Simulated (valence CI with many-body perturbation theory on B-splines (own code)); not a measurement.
**Pd XXXIII: what the settings do**

Calculated by valence CI with perturbative core correlation (CI+MBPT): four valence electrons over a frozen Dirac-Fock core [Ne], radial functions for each j: 6 s, 6 p, 5 d, 3 f, 1 g, with the one-electron correlation potential Σ1, the two-electron term Σ2, the three-electron term Σ3, Breit, model QED; selected CI, second order for the rest, scaled by the run's own slope (own B-spline code, finite nucleus).

The last digits are not significant, and no measured levels were compared; by estimate large intervals hold to a few tenths of a per cent, small ones and those within an open d or f shell to about a per cent.

The reference run has the lowest level (3s^2 3p1/2^2) J=0 and an ionisation energy of 1960.67 eV. Its largest variational space holds 10000 state functions.

Levels are named by their leading jj configuration (3d3/2^4 stands for four electrons in 3d with j = 3/2), which in mixed levels can hold well under half, so a name can repeat and another be missing. Letters in brackets count levels of one name in rising energy.

Changed runs:
A. Davidson tolerance 2e-05 → 0.001; highest l in the core sums 6 → 7
B. scale of Σ1 1 → 0.9
C. Breit term on → off
D. scale of Σ1 1 → 2 (bad on purpose)

Excitation energies of the reference run in cm⁻¹, and shifts in cm⁻¹:

```
                     Level  Reference        A      B       C      D
    (3s^2 3p1/2 3p3/2) J=1     262250     -0.2    -42   +4899   +425
    (3s^2 3p1/2 3p3/2) J=2     303340     -0.1    -44   +5748   +437
        (3s^2 3p3/2^2) J=2     595692     -0.3    -86  +10234   +858
        (3s^2 3p3/2^2) J=0     688997     -0.1    -86   +9402   +862
    (3s 3p1/2^2 3p3/2) J=2     892959     +4.9   +106   +1034  -1062
    (3s 3p1/2^2 3p3/2) J=1    1026110     +7.5   +104   +1160  -1041
(3s 3p1/2 3p3/2^2) J=2 [a]    1137070     +7.3    +70   +5239   -698
    (3s 3p1/2 3p3/2^2) J=3    1204950     +8.0    +64   +7134   -645
    (3s^2 3p1/2 3d3/2) J=2    1209720      +25    +92   +7787   -922
    (3s 3p1/2 3p3/2^2) J=0    1296770     +6.8    +66   +4780   -661
(3s 3p1/2 3p3/2^2) J=1 [a]    1319850     +8.9    +68   +5722   -686
(3s 3p1/2 3p3/2^2) J=2 [b]    1349400      +16    +64   +8320   -643
    Ionisation energy (eV)    1960.67  -0.0019  -0.09   +1.67  +0.93
```

Time and hardware: 4 timed runs behind this took 15 to 16 s of wall time each, on one thread of Intel Xeon Platinum 8375C (Ice Lake). The hosts were shared, so the times are rough.
